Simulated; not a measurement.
Reactions of CH$_{9}$GeNSi, SMILES `[NH2][GeH2][CH2][SiH3]`.

Computed with an electronic-structure code on PBE0-D4/def2-TZVP structures; ΔE is electronic, products minus reactants. CCSD(T)/CBS is the MP2 limit (def2-TZVPP, def2-QZVPP) plus CCSD(T) − MP2 in def2-TZVPP, frozen cores. This one scheme is used for every species. Functionals use def2-TZVPP. B3LYP here is the variant with VWN-RPA as its local correlation; programs differ in this. For Ge outer-core shells are correlated without core-valence functions, which leaves a few kJ/mol of doubt a bond. Scalar relativity is left out up to krypton. Each species was taken in one conformer, which may not be the lowest.

```json
{"reaction": "`[NH2][GeH2][CH2][SiH3]` + `N[SiH](O)O` → `[NH2][GeH2][Si](N)(O)O` + `C[SiH3]`", "B2PLYP (kcal/mol)": "-2.0", "B3LYP-D4 (kcal/mol)": "-3.8"}
{"reaction": "`[NH2][GeH2][CH2][SiH3]` + `O[SiH3]` → `[NH2][GeH2][SiH2]O` + `C[SiH3]`", "B2PLYP (kcal/mol)": "-4.7", "B3LYP-D4 (kcal/mol)": "-6.0"}
{"reaction": "`[NH2][GeH2][CH2][SiH3]` + `O[SiH2]S` → `O[SiH2]SC[SiH3]` + `[NH2][GeH3]`", "B2PLYP (kcal/mol)": "15.3", "B3LYP-D4 (kcal/mol)": "14.0"}
{"reaction": "`[NH2][GeH2][CH2][SiH3]` + `CN[SiH](N)F` → `[NH2][GeH2][NH][SiH](N)F` + `CC[SiH3]`", "B2PLYP (kcal/mol)": "-15.4", "B3LYP-D4 (kcal/mol)": "-15.4"}
{"reaction": "`[NH2][GeH2][CH2][SiH3]` + `[OH][AlH2]` → `[AlH2][O]C[SiH3]` + `[NH2][GeH3]`", "B2PLYP (kcal/mol)": "25.8", "B3LYP-D4 (kcal/mol)": "24.6"}
{"reaction": "`[NH2][GeH2][CH2][SiH3]` + NH₃ → `[NH2][GeH2][NH2]` + `C[SiH3]`", "B2PLYP (kcal/mol)": "-5.4", "B3LYP-D4 (kcal/mol)": "-4.3"}
```

(1) Give the CCSD(T)/CBS values in the same order. (An estimate is asked.)

Largest T1 diagnostic: 0.013, for `[AlH2][O]C[SiH3]`.

Answers

(1) The calculation gave: -1.0, -3.7, 15.5, -15.3, 28.7, -3.3 kcal/mol.

Wall times of runs on species here (4 to 14 atoms): PBE0-D4/def2-TZVPP single point (16 runs), 0.46 to 6 s each on 2 to 4 threads, plus one NVIDIA H100 GPU for 2 of the runs; PBE0-D4/def2-TZVP vibrational analysis (11 runs), 7.5 s to 3.6 min each on 2 to 4 threads. They ran on various AMD EPYC, Arm Neoverse and Intel Xeon processors (where recorded). Some hosts and some GPUs were shared, and the program was a development build.
